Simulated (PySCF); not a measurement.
Lowest empty level (eV) of eight silicon and germanium compounds: PBE beside HF, computed with PySCF for isolated molecules in the bases named; differences from unrounded values. The eight are the first of their class met in an unordered collection, after screening for sound electronic states; none was chosen by its value. Each molecule has one DFT geometry for both levels.

```
molecule                                                      basis    HF
--------------------------------------------------------  ---------  ----
C₃H₇NSi, SMILES C(=CN)=C[SiH3]                            def2-TZVP  3.06
CH8FNSi2, SMILES N[SiH2]C[SiH2]F                          def2-TZVP  3.02
CH7ClN2Si, SMILES NC[Si@@H](N)Cl                          def2-TZVP  3.23
C2H5NO2Si, SMILES O[Si@@H]1C=NCO1                         def2-TZVP  2.57
trisilylphosphine (H₉PSi₃), SMILES [SiH3]P([SiH3])[SiH3]  def2-TZVP  2.81
Ge(H)(OH)(NH2)2 (GeH6N2O), SMILES [NH2][GeH]([NH2])[OH]   def2-TZVP  3.46
C₃H₇FSi, SMILES [SiH2](CC=C)F                             def2-TZVP  3.31
GeH5NO2, SMILES [OH][GeH]([OH])[NH2]                      def2-TZVP  3.30
```

Estimate the PBE values and say how PBE differs from HF over the set. (Estimate from the structure and the level; the computed values follow.)


| molecule | PBE | difference |
|---|---|---|
| C₃H₇NSi, SMILES C(=CN)=C[SiH3] | -1.37 | -4.43 |
| CH8FNSi2, SMILES N[SiH2]C[SiH2]F | -0.84 | -3.85 |
| CH7ClN2Si, SMILES NC[Si@@H](N)Cl | -0.27 | -3.50 |
| C2H5NO2Si, SMILES O[Si@@H]1C=NCO1 | -2.18 | -4.75 |
| trisilylphosphine (H₉PSi₃), SMILES [SiH3]P([SiH3])[SiH3] | -1.05 | -3.86 |
| Ge(H)(OH)(NH2)2 (GeH6N2O), SMILES [NH2][GeH]([NH2])[OH] | -0.17 | -3.63 |
| C₃H₇FSi, SMILES [SiH2](CC=C)F | -1.25 | -4.56 |
| GeH5NO2, SMILES [OH][GeH]([OH])[NH2] | -0.47 | -3.77 |
PBE lies below HF in 8 and above it in 0 of the eight; the mean signed difference is -4.04 and the largest -4.75 eV.
